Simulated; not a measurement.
Reactions of `[CH3][AlH][TeH]`.

Calculated with an electronic-structure code (gas phase, PBE0-D4/def2-TZVP geometries, no zero-point term in ΔE). CCSD(T)/CBS adds triple-zeta CCSD(T) − MP2 to the extrapolated MP2 energy (def2 sets, frozen cores). This one scheme is used for every species. Functionals use def2-TZVPP. Elements past krypton have def2 core potentials. For Br, Ge, I, Se, Te outer-core shells are correlated without core-valence functions, which leaves a few kJ/mol of doubt a bond. Scalar relativity is left out up to krypton. Each species was taken in one conformer, which may not be the lowest.

| reaction | CCSD/CBS(def2) (kcal/mol) | r2SCAN-D4 (kcal/mol) | PBE0-D4 (kcal/mol) |
| --- | --- | --- | --- |
| `[CH3][AlH][TeH]` + `CCC(=O)S` → `[CH3][AlH][C](=O)S` + `CC[TeH]` | 38.2 | 39.3 | 39.8 |
| `[CH3][AlH][TeH]` + `O=C([SiH3])[SeH]` → `[CH3][AlH][Te][SiH3]` + `O=C[SeH]` | -17.4 | -16.8 | -18.1 |
| `[CH3][AlH][TeH]` + `[SiH3]N[SiH2]Br` → `[SiH3][NH][AlH][TeH]` + `C[SiH2]Br` | -8.6 | -8.4 | -8.1 |
| `[CH3][AlH][TeH]` + `P[SiH2][SeH]` → `[CH3][AlH][SiH2][SeH]` + `P[TeH]` | 27.2 | 27.3 | 26.1 |
| `[CH3][AlH][TeH]` + `[SiH3]I` → `[SiH3][TeH]` + `[CH3][AlH][I]` | -2.6 | -2.7 | -2.6 |
| `[CH3][AlH][TeH]` + `B1N[SiH2]1` → `[TeH]B1N[SiH2]1` + `[CH3][AlH2]` | 18.4 | 18.2 | 18.1 |
| `[CH3][AlH][TeH]` + HCl → `[CH3][AlH][Cl]` + H₂Te | -10.8 | -11.3 | -9.8 |
| `[CH3][AlH][TeH]` + `CBN` → `CB[NH][AlH][CH3]` + H₂Te | 11.6 | 11.9 | 13.3 |
| `[CH3][AlH][TeH]` + `N[SiH2][CH2][GeH3]` → `N[SiH2][AlH][TeH]` + `C[CH2][GeH3]` | 16.3 | 15.9 | 13.7 |
| `[CH3][AlH][TeH]` + `O=C(O)C[SiH3]` → `[SiH3][CH2][AlH][TeH]` + `CC(=O)O` | -4.5 | -4.5 | -4.8 |

Problem. Give the CCSD(T)/CBS values in the same order. (Estimate.)

Solution. The calculation gave: 37.2, -17.1, -8.7, 27.3, -2.5, 18.0, -10.2, 11.7, 16.2, -4.6 kcal/mol.

Largest T1 diagnostic: 0.016, for `[CH3][AlH][C](=O)S`.

Wall-clock times of runs on species here (2 to 14 atoms): PBE0-D4/def2-TZVPP single point (30 runs), 0.2 to 5.5 s each; r2SCAN-D4/def2-TZVPP single point (30 runs), 0.6 to 7.5 s each; PBE0-D4/def2-TZVP relaxation (30 runs), 0.65 s to 3.3 min each; PBE0-D4/def2-TZVP vibrational analysis (21 runs), 1.5 s to 3 min each; CCSD(T)/def2-TZVPP single point (30 runs), 0.25 s to 4.3 min each. They ran on 2 to 4 threads of various Arm Neoverse and Intel Xeon processors (where recorded). Some hosts were shared, and the program was a development build.
